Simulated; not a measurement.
Reactions of `CC1=N[CH]1[SnH3]`.

Computed with an electronic-structure code on PBE0-D4/def2-TZVP structures; ΔE is electronic, products minus reactants. CCSD(T)/CBS adds triple-zeta CCSD(T) − MP2 to the extrapolated MP2 energy (def2 sets, frozen cores). This one scheme is used for every species, atoms too. Open shells (•) are unrestricted, without spin–orbit coupling. Spin–orbit coupling would lower the free atoms: a little for C; strongly for Sn. def2 core potentials past Kr. For Sn outer-core shells are correlated without core-valence functions, so the limit isn't a true one: a few kJ/mol of doubt a bond, and 10 to 20 or more in all where bonds break to atoms. Each species was taken in one conformer, which may not be the lowest.

Order these by ΔE at CCSD(T)/CBS, lowest first. (Estimate.)
A. `CC1=N[CH]1[SnH3]` → 3 C• + 7 H• + N• + Sn•
B. `CC1=N[CH]1[SnH3]` + `CCS` → `CC[S][SnH3]` + `CC1=NC1`
C. `CC1=N[CH]1[SnH3]` + HCl → `[Cl][SnH3]` + `CC1=NC1`
D. `CC1=N[CH]1[SnH3]` + `[SiH3]S` → `[SiH3][S][SnH3]` + `CC1=NC1`
E. `CC1=N[CH]1[SnH3]` + CH₄ → `CC1=NC1C` + `[SnH4]`
F. `CC1=N[CH]1[SnH3]` + H₂ → `CC1=NC1` + `[SnH4]`

C (-113.9 kJ/mol), D (-94.3 kJ/mol), B (-82.4 kJ/mol), F (-39.4 kJ/mol), E (+15.5 kJ/mol), A (+4239.4 kJ/mol).

Largest T1 diagnostic: 0.013, for `[SnH4]`.

Wall-clock times of runs on species here (2 to 12 atoms): PBE0-D4/def2-TZVP relaxation (12 runs), 0.15 to 39 s each; PBE0-D4/def2-TZVP vibrational analysis (10 runs), 0.15 s to 2.8 min each. They ran on 2 to 4 threads of various AMD EPYC, Arm Neoverse and Intel Xeon processors (where recorded). Some hosts were shared, and the program was a development build.
